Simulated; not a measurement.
Results of a calculation; reference values are marked as such.
Correlation energies from several functionals, in hartree. Species: Rh44+ 1s1; Bk87+ [Ne]; Cd [Kr] 4d10 5s2. Code: a radial shooting solver on a logarithmic mesh with Libxc functionals. Model: non-relativistic Kohn-Sham, PBE, spin-polarised, spherical densities, point nucleus. Every spin shell is full or empty, so the densities are truly spherical. Functionals are evaluated on that one density, not self-consistently.

| functional | Rh44+ | Bk87+ | Cd |
|---|---|---|---|
| PW92 | -0.071547 | -1.5111 | -4.5509 |
| VWN5 | -0.071460 | -1.5142 | -4.5708 |
| PZ | -0.072467 | -1.5193 | -4.5491 |
| Wigner | 0 | -0.56090 | -2.5600 |
| PBE | -0.0060111 | -0.45181 | -2.5342 |
| PBEsol | -0.0086165 | -0.54488 | -2.8705 |
| P86 | -0.055323 | -1.0712 | -2.8749 |
| OP (B88) | 0 | -0.52643 | -2.3502 |
| TPSS | 0 | -0.45602 | -2.5371 |
| revTPSS | 0 | -0.46097 | -2.5696 |
| SCAN | 0 | -0.44553 | -2.5396 |
| r2SCAN | 0 | -0.45022 | -2.5549 |
| B95 | 0 | -0.82326 | -3.0775 |
| Tao-Mo | 0 | -0.41748 | -2.4472 |

Run times: 3 timed runs behind this needed 0.08 to 0.31 s of wall time each, on one thread (processor not recorded).
